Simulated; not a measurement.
Results of a calculation; reference values are marked as such.
Q: Cn I, 112 electrons, occupied as [Rn] 5f14 6d10 7s2 (a chosen configuration; the ground configuration is not known). Level of theory: scalar-relativistic Kohn-Sham, PBE, spin-polarised, spherical densities, point nucleus (a radial shooting solver on a logarithmic mesh with Libxc functionals). Some entries of the table are withheld. Estimate them.

| orbital | occ. | eigenvalue (Ry) | <r^2> (bohr^2) |
|---|---|---|---|
| 1s | 2 | -14243.96 | 0.0001383 |
| 2s | 2 | -2900.765 | 0.002015 |
| 2p | 6 | -2159.299 | 0.002131 |
| 3s | 2 | -776.3213 | (1) |
| 3p | 6 | -579.0259 | 0.01601 |
| 3d | 10 | -463.2018 | 0.01369 |
| 4s | 2 | -221.2589 | (2) |
| 4p | 6 | -157.6381 | 0.07544 |
| 4d | 10 | -113.5737 | 0.08142 |
| 4f | 14 | -72.65923 | 0.07363 |
| 5s | 2 | -57.06507 | 0.2275 |
| 5p | 6 | -35.98131 | 0.3089 |
| 5d | 10 | -19.96130 | 0.3970 |
| 6s | 2 | -10.09916 | 0.9477 |
| 5f | 14 | -5.31841 | 0.5857 |
| 6p | 6 | -4.48466 | 1.526 |
| 7s | 2 | -0.69402 | 6.779 |
| 6d | 10 | -0.58916 | 3.621 |

A: 
(1) 3s <r^2> (bohr^2): 0.01317
(2) 4s <r^2> (bohr^2): 0.05892

Timing: the calculation behind this needed 0.41 s on one thread (processor not recorded).
